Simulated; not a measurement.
Basis sets compared for nido-2-CB5H9 (Me for H, site b on B) (C₂H₁₁B₅). Charge 0, multiplicity 1. Geometry PBE-D4/def2-SVP. The program on 4 threads of Arm Neoverse V1 on a shared host; times are rough, and most runs start from earlier orbitals.

```xyz
18

B     0.678    1.340   -0.189
B    -0.239   -1.108    0.832
B    -0.720    0.242   -0.315
B     0.908   -0.443   -0.322
B     1.364   -0.609    1.416
C     1.722    0.687    0.708
C    -1.860    0.226   -1.417
H     2.784    0.945    0.568
H     0.797    2.231   -0.998
H    -0.724   -2.211    0.897
H    -2.025   -0.806   -1.786
H    -1.564    0.845   -2.287
H    -2.835    0.605   -1.049
H     1.366   -1.056   -1.257
H     2.066   -1.400    2.001
H    -0.574    1.412    0.339
H    -1.267   -0.259    0.840
H     0.124   -0.641    2.020
```

Binding counts from free atoms (B doublet, C triplet, H doublet) in the same basis, without a counterpoise term.

```tsv
level	functions	energy (Eh)	HOMO (eV)	LUMO (eV)	binding per atom (eV)	wall time
PBE-D4/def2-SVP	153	-206.6409	-7.02	-1.43	4.15	1.7 s
PBE0-D4/def2-SVP	153	-206.7007	-8.18	-0.55	4.13	2.2 s
```

Problem. Estimate the rows for PBE-D4/def2-TZVP (with forces), PBE0-D4/def2-TZVP.

Solution. 
| level | functions | energy (Eh) | HOMO (eV) | LUMO (eV) | binding per atom (eV) | wall time |
| --- | --- | --- | --- | --- | --- | --- |
| PBE-D4/def2-TZVP (with forces) | 283 | -206.8558 | -7.08 | -1.53 | 4.11 | 4.4 s |
| PBE0-D4/def2-TZVP | 283 | -206.9088 | -8.19 | -0.63 | 4.07 | 4.6 s |
